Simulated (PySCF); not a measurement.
PySCF input for H3Si2, SMILES [SiH3][Si] (connectivity only; charge and spin as stated), charge +1, multiplicity 1, r2SCAN/def2-TZVPD. Coordinates come from a PBE0-D3(BJ)/def2-TZVP optimisation. The multiplicity is an assumed one; other spin states were not compared. The isomer is the one that the SMILES or the coordinates give; other isomers of the formula were not compared.

```python
import numpy as np
from pyscf import gto, scf, dft, lo
from pyscf.data import radii
from pyscf.prop.polarizability import rks as pol

mol = gto.M(
    atom='''
    Si    0.00000000    0.00000000   -1.35017349
    Si    0.00000000   -0.00000000    1.04687774
    H    -1.24660204    0.71972602    1.41538019
    H     1.24660204    0.71972603    1.41538019
    H    -0.00000001   -1.43945204    1.41538019
    ''',
    basis='def2-TZVPD',
    charge=1,
    spin=0,
    symmetry=True,
    max_memory=1600,
    verbose=4,
)
mf = dft.RKS(mol, xc='r2scan').density_fit(auxbasis='def2-universal-jkfit')
mf.grids.level = 4
mf.conv_tol = 1e-10
mf.max_cycle = 100
mf.kernel()
mf.analyze()

# [left out here: the lines that compute and print the populations, bond orders and multipoles]
```

Output:

```
PySCF version 2.14.0

[INPUT] verbose = 4
[INPUT] num. atoms = 5
[INPUT] num. electrons = 30
[INPUT] charge = 1
[INPUT] spin (= nelec alpha-beta = 2S) = 0
[INPUT] symmetry True subgroup None
[INPUT] Mole.unit = angstrom
[INPUT] Symbol           X                Y                Z      unit          X                Y                Z       unit  Magmom
[INPUT]  1 Si     0.000000000000   0.000000000000  -1.350173490000 AA    0.000000000000   0.000000000000  -2.551458116748 Bohr   0.0
[INPUT]  2 Si     0.000000000000   0.000000000000   1.046877740000 AA    0.000000000000   0.000000000000   1.978312214504 Bohr   0.0
[INPUT]  3 H     -1.246602040000   0.719726020000   1.415380190000 AA   -2.355736441924   1.360085062523   2.674680921235 Bohr   0.0
[INPUT]  4 H      1.246602040000   0.719726030000   1.415380190000 AA    2.355736441924   1.360085081420   2.674680921235 Bohr   0.0
[INPUT]  5 H     -0.000000010000  -1.439452040000   1.415380190000 AA   -0.000000018897  -2.720170125046   2.674680921235 Bohr   0.0

nuclear repulsion = 65.9925888151836
point group symmetry = C3v, use subgroup Cs
symmetry origin: [-6.09589072e-10  6.09589082e-10  4.26712351e-09]
symmetry axis x: [8.66025403e-01 5.00000002e-01 1.18369447e-10]
symmetry axis y: [-3.23391505e-10  3.23391621e-10  1.00000000e+00]
symmetry axis z: [ 5.00000002e-01 -8.66025403e-01  4.41761112e-10]
num. orbitals of irrep A' = 74
num. orbitals of irrep A" = 39
number of shells = 45
number of NR pGTOs = 171
number of NR cGTOs = 113
basis = def2-TZVPD
ecp = {}


******** <class 'pyscf.df.df_jk.DFSymAdaptedRKS'> ********
method = DFSymAdaptedRKS
initial guess = minao
damping factor = 0
level_shift factor = 0
DIIS = <class 'pyscf.scf.diis.CDIIS'>
diis_start_cycle = 1
diis_space = 8
diis_damp = 0
SCF conv_tol = 1e-10
SCF conv_tol_grad = None
SCF max_cycles = 100
direct_scf = False
XC library pyscf.dft.libxc version 7.1.2
    S. Lehtola, C. Steigemann, M. J. T. Oliveira, and M. A. L. Marques,  SoftwareX 7, 1–5 (2018)
[...]
MO #3 (A' #3), energy= -5.52494062700795 occ= 2
MO #4 (A' #4), energy= -5.40093214530922 occ= 2
MO #5 (A" #1), energy= -3.87099335283322 occ= 2
MO #6 (A' #5), energy= -3.87099335245205 occ= 2
MO #7 (A' #6), energy= -3.85707636455633 occ= 2
MO #8 (A' #7), energy= -3.74308637301897 occ= 2
MO #9 (A' #8), energy= -3.74086660058524 occ= 2
MO #10 (A" #2), energy= -3.74086659195837 occ= 2
MO #11 (A' #9), energy= -0.737317863106666 occ= 2
MO #12 (A' #10), energy= -0.637871712964746 occ= 2
MO #13 (A" #3), energy= -0.531833531887211 occ= 2
MO #14 (A' #11), energy= -0.53183348069194 occ= 2
MO #15 (A' #12), energy= -0.447643473642881 occ= 2
MO #16 (A' #13), energy= -0.383783810979418 occ= 0
MO #17 (A" #4), energy= -0.383783807933375 occ= 0
MO #18 (A' #14), energy= -0.192202301413916 occ= 0
MO #19 (A' #15), energy= -0.165823916325605 occ= 0
MO #20 (A' #16), energy= -0.165411259465991 occ= 0
MO #21 (A" #5), energy= -0.165411124170466 occ= 0
MO #22 (A" #6), energy= -0.102307844462759 occ= 0
MO #23 (A' #17), energy= -0.102307662214583 occ= 0
MO #24 (A' #18), energy= -0.0824092635013649 occ= 0
MO #25 (A' #19), energy= -0.0540126787867171 occ= 0
MO #26 (A' #20), energy= -0.0494892530934118 occ= 0
MO #27 (A" #7), energy= -0.0494887426542059 occ= 0
MO #28 (A" #8), energy= -0.0219416536232391 occ= 0
MO #29 (A' #21), energy= -0.0219408986133249 occ= 0
MO #30 (A' #22), energy= -0.00551738885405326 occ= 0
MO #31 (A' #23), energy= 0.00011067794784806 occ= 0
MO #32 (A" #9), energy= 0.000110972307258095 occ= 0
MO #33 (A' #24), energy= 0.0475889627967039 occ= 0
MO #34 (A" #10), energy= 0.0685577577552321 occ= 0
MO #35 (A' #25), energy= 0.068560206852279 occ= 0
MO #36 (A' #26), energy= 0.100839986547686 occ= 0
MO #37 (A" #11), energy= 0.100840671245868 occ= 0
MO #38 (A' #27), energy= 0.107115012463073 occ= 0
MO #39 (A" #12), energy= 0.127236807030253 occ= 0
MO #40 (A' #28), energy= 0.138529368546811 occ= 0
MO #41 (A" #13), energy= 0.138533827876966 occ= 0
MO #42 (A' #29), energy= 0.145755499675231 occ= 0
MO #43 (A" #14), energy= 0.145756482356089 occ= 0
MO #44 (A' #30), energy= 0.146580780345355 occ= 0
MO #45 (A" #15), energy= 0.165473880259484 occ= 0
MO #46 (A' #31), energy= 0.165474947962929 occ= 0
MO #47 (A' #32), energy= 0.191665089558128 occ= 0
MO #48 (A' #33), energy= 0.216593707326748 occ= 0
MO #49 (A' #34), energy= 0.23587212938402 occ= 0
MO #50 (A' #35), energy= 0.241514866599586 occ= 0
MO #51 (A" #16), energy= 0.241515265678493 occ= 0
MO #52 (A' #36), energy= 0.294266477934439 occ= 0
MO #53 (A" #17), energy= 0.29426727858159 occ= 0
MO #54 (A' #37), energy= 0.320945646110479 occ= 0
MO #55 (A" #18), energy= 0.340835952096368 occ= 0
MO #56 (A' #38), energy= 0.340838007961084 occ= 0
MO #57 (A' #39), energy= 0.359684894809043 occ= 0
MO #58 (A" #19), energy= 0.359686495035093 occ= 0
MO #59 (A' #40), energy= 0.391030158475802 occ= 0
MO #60 (A' #41), energy= 0.486619622476997 occ= 0
MO #61 (A" #20), energy= 0.486619837068042 occ= 0
MO #62 (A' #42), energy= 0.503144365908318 occ= 0
MO #63 (A' #43), energy= 0.564474606958257 occ= 0
MO #64 (A" #21), energy= 0.74572067820121 occ= 0
MO #65 (A' #44), energy= 0.745721248395482 occ= 0
MO #66 (A' #45), energy= 0.766724241246816 occ= 0
MO #67 (A" #22), energy= 0.777715193049673 occ= 0
MO #68 (A' #46), energy= 0.80300762690535 occ= 0
MO #69 (A" #23), energy= 0.805017556855822 occ= 0
MO #70 (A' #47), energy= 0.814111521567897 occ= 0
MO #71 (A" #24), energy= 0.814112574942176 occ= 0
MO #72 (A' #48), energy= 0.837413458054094 occ= 0
MO #73 (A" #25), energy= 0.837413996330903 occ= 0
MO #74 (A" #26), energy= 0.886950070253863 occ= 0
MO #75 (A' #49), energy= 0.886950411447419 occ= 0
MO #76 (A' #50), energy= 0.941039831345996 occ= 0
MO #77 (A" #27), energy= 0.941040103453365 occ= 0
MO #78 (A' #51), energy= 0.952635123653559 occ= 0
MO #79 (A" #28), energy= 0.997431352903939 occ= 0
MO #80 (A' #52), energy= 0.997431643201727 occ= 0
MO #81 (A' #53), energy= 1.01702546807839 occ= 0
MO #82 (A" #29), energy= 1.04858035252536 occ= 0
MO #83 (A' #54), energy= 1.04858068776296 occ= 0
MO #84 (A" #30), energy= 1.0985441790823 occ= 0
MO #85 (A' #55), energy= 1.09854443448147 occ= 0
MO #86 (A' #56), energy= 1.10503578678166 occ= 0
MO #87 (A' #57), energy= 1.21380441287556 occ= 0
MO #88 (A' #58), energy= 1.37758888865149 occ= 0
MO #89 (A" #31), energy= 1.37758918182175 occ= 0
MO #90 (A" #32), energy= 1.42770694108496 occ= 0
MO #91 (A' #59), energy= 1.42770769065991 occ= 0
MO #92 (A' #60), energy= 1.44521072453254 occ= 0
MO #93 (A' #61), energy= 1.67611238626719 occ= 0
MO #94 (A" #33), energy= 1.67611304351897 occ= 0
MO #95 (A' #62), energy= 1.78150615872356 occ= 0
MO #96 (A' #63), energy= 1.87035544710981 occ= 0
MO #97 (A" #34), energy= 1.87082485822554 occ= 0
MO #98 (A' #64), energy= 1.87082487495665 occ= 0
MO #99 (A" #35), energy= 2.00721346954791 occ= 0
MO #100 (A' #65), energy= 2.32902961601528 occ= 0
MO #101 (A" #36), energy= 2.32902977959932 occ= 0
MO #102 (A' #66), energy= 2.33354653342761 occ= 0
MO #103 (A' #67), energy= 2.63021723566995 occ= 0
MO #104 (A" #37), energy= 2.86336769222943 occ= 0
MO #105 (A' #68), energy= 2.86336836394278 occ= 0
MO #106 (A' #69), energy= 5.79928439649707 occ= 0
MO #107 (A" #38), energy= 5.79928439779094 occ= 0
MO #108 (A' #70), energy= 6.04495102057433 occ= 0
MO #109 (A' #71), energy= 6.11782926514357 occ= 0
MO #110 (A" #39), energy= 6.11782993490128 occ= 0
MO #111 (A' #72), energy= 6.13834771597169 occ= 0
MO #112 (A' #73), energy= 9.37319981541068 occ= 0
MO #113 (A' #74), energy= 10.485016007566 occ= 0
 ** Mulliken pop on meta-lowdin orthogonal AOs  **
 ** Mulliken pop  **
pop of  0 Si 1s           1.99998
pop of  0 Si 2s           1.99976
pop of  0 Si 3s           1.86822
pop of  0 Si 4s           0.00351
pop of  0 Si 5s           0.00026
pop of  0 Si 6s           0.00027
pop of  0 Si 2px          1.99986
pop of  0 Si 2py          1.99986
pop of  0 Si 2pz          1.99992
pop of  0 Si 3px          0.05691
pop of  0 Si 3py          0.05691
pop of  0 Si 3pz          1.21475
pop of  0 Si 4px          0.00206
pop of  0 Si 4py          0.00206
pop of  0 Si 4pz          0.00988
pop of  0 Si 5px          0.00014
pop of  0 Si 5py          0.00014
pop of  0 Si 5pz          0.00008
pop of  0 Si 6px          0.00001
pop of  0 Si 6py          0.00001
pop of  0 Si 6pz          0.00004
pop of  0 Si 3dxy         0.00011
pop of  0 Si 3dyz         0.00098
pop of  0 Si 3dz^2        0.01789
pop of  0 Si 3dxz         0.00098
pop of  0 Si 3dx2-y2      0.00011
pop of  0 Si 4dxy         0.00003
pop of  0 Si 4dyz         0.00065
pop of  0 Si 4dz^2        0.00031
pop of  0 Si 4dxz         0.00065
pop of  0 Si 4dx2-y2      0.00003
pop of  0 Si 5dxy         0.00000
pop of  0 Si 5dyz         0.00045
pop of  0 Si 5dz^2        0.00015
pop of  0 Si 5dxz         0.00045
pop of  0 Si 5dx2-y2      0.00000
pop of  0 Si 4f-3         0.00000
pop of  0 Si 4f-2         0.00005
pop of  0 Si 4f-1         0.00006
pop of  0 Si 4f+0         0.00077
pop of  0 Si 4f+1         0.00006
pop of  0 Si 4f+2         0.00005
pop of  0 Si 4f+3         0.00000
pop of  1 Si 1s           1.99998
pop of  1 Si 2s           1.99975
pop of  1 Si 3s           1.12162
pop of  1 Si 4s           0.00385
pop of  1 Si 5s           0.00059
pop of  1 Si 6s           0.00007
pop of  1 Si 2px          1.99989
pop of  1 Si 2py          1.99989
pop of  1 Si 2pz          1.99988
pop of  1 Si 3px          0.88459
pop of  1 Si 3py          0.88459
pop of  1 Si 3pz          0.79545
pop of  1 Si 4px          0.01017
pop of  1 Si 4py          0.01016
pop of  1 Si 4pz          0.01002
pop of  1 Si 5px          0.00002
pop of  1 Si 5py          0.00002
pop of  1 Si 5pz          0.00041
pop of  1 Si 6px          0.00002
pop of  1 Si 6py          0.00002
pop of  1 Si 6pz          0.00001
pop of  1 Si 3dxy         0.00682
pop of  1 Si 3dyz         0.00000
pop of  1 Si 3dz^2        0.01130
pop of  1 Si 3dxz         0.00000
pop of  1 Si 3dx2-y2      0.00682
pop of  1 Si 4dxy         0.00145
pop of  1 Si 4dyz         0.00098
pop of  1 Si 4dz^2        0.00098
pop of  1 Si 4dxz         0.00098
pop of  1 Si 4dx2-y2      0.00145
pop of  1 Si 5dxy         0.00010
pop of  1 Si 5dyz         0.00020
pop of  1 Si 5dz^2        0.00017
pop of  1 Si 5dxz         0.00020
pop of  1 Si 5dx2-y2      0.00010
pop of  1 Si 4f-3         0.00131
pop of  1 Si 4f-2         0.00001
pop of  1 Si 4f-1         0.00007
pop of  1 Si 4f+0         0.00145
pop of  1 Si 4f+1         0.00007
pop of  1 Si 4f+2         0.00001
pop of  1 Si 4f+3         0.00000
pop of  2 H 1s            0.98777
pop of  2 H 2s            0.00525
pop of  2 H 3s            0.00039
pop of  2 H 2px           0.00321
pop of  2 H 2py           0.00149
pop of  2 H 2pz           0.00108
pop of  2 H 3px           0.00057
pop of  2 H 3py           0.00111
pop of  2 H 3pz           0.00119
pop of  3 H 1s            0.98777
pop of  3 H 2s            0.00525
pop of  3 H 3s            0.00039
pop of  3 H 2px           0.00321
pop of  3 H 2py           0.00149
pop of  3 H 2pz           0.00108
pop of  3 H 3px           0.00057
pop of  3 H 3py           0.00111
pop of  3 H 3pz           0.00119
pop of  4 H 1s            0.98777
pop of  4 H 2s            0.00525
pop of  4 H 3s            0.00039
pop of  4 H 2px           0.00063
pop of  4 H 2py           0.00407
pop of  4 H 2pz           0.00108
pop of  4 H 3px           0.00138
pop of  4 H 3py           0.00030
pop of  4 H 3pz           0.00119
 [note: PySCF takes these on meta-Lowdin orbitals]
 ** Mulliken atomic charges  **
charge of    0Si =      0.76162
charge of    1Si =      0.24454
charge of    2H =     -0.00205
charge of    3H =     -0.00205
charge of    4H =     -0.00205

WARN: System has nonzero charge 1; the dipole moment is origin-dependent.
Location of origin: [0. 0. 0.]

Dipole moment(X, Y, Z, Debye): -0.00000, -0.00000, -2.18124
Mulliken charges [0.7205 0.055  0.0748 0.0748 0.0748] spin [0. 0. 0. 0. 0.]
lowdin charges [ 0.8804  0.3934 -0.0913 -0.0913 -0.0913] spin [0. 0. 0. 0. 0.]
meta_lowdin charges [ 0.7616  0.2445 -0.0021 -0.0021 -0.0021] spin [0. 0. 0. 0. 0.]
IAO charges [ 0.7692  0.3177 -0.029  -0.029  -0.029 ] spin [0. 0. 0. 0. 0.]
bond order Si1-Si2: Mayer 0.890, Wiberg (Lowdin) 1.496
bond order Si1-H3: Mayer 0.057, Wiberg (Lowdin) 0.189
bond order Si2-H3: Mayer 0.822, Wiberg (Lowdin) 0.943
bond order Si1-H4: Mayer 0.057, Wiberg (Lowdin) 0.189
bond order Si2-H4: Mayer 0.822, Wiberg (Lowdin) 0.943
bond order H3-H4: Mayer 0.013, Wiberg (Lowdin) 0.115
bond order Si1-H5: Mayer 0.057, Wiberg (Lowdin) 0.189
bond order Si2-H5: Mayer 0.822, Wiberg (Lowdin) 0.943
bond order H3-H5: Mayer 0.013, Wiberg (Lowdin) 0.115
bond order H4-H5: Mayer 0.013, Wiberg (Lowdin) 0.115
dipole / D [-0.     -0.     -2.1812] traceless quadrupole (Buckingham) / D A [[-2.552  0.     0.   ]
 [ 0.    -2.552  0.   ]
 [ 0.     0.     5.104]]
ESP charges [ 0.6256  0.4216 -0.0159 -0.0159 -0.0154]
Isotropic polarizability 53.6297523104
Polarizability anisotropy 29.363648479
```

The run converged.

Cost: around 19 core-seconds (rough).
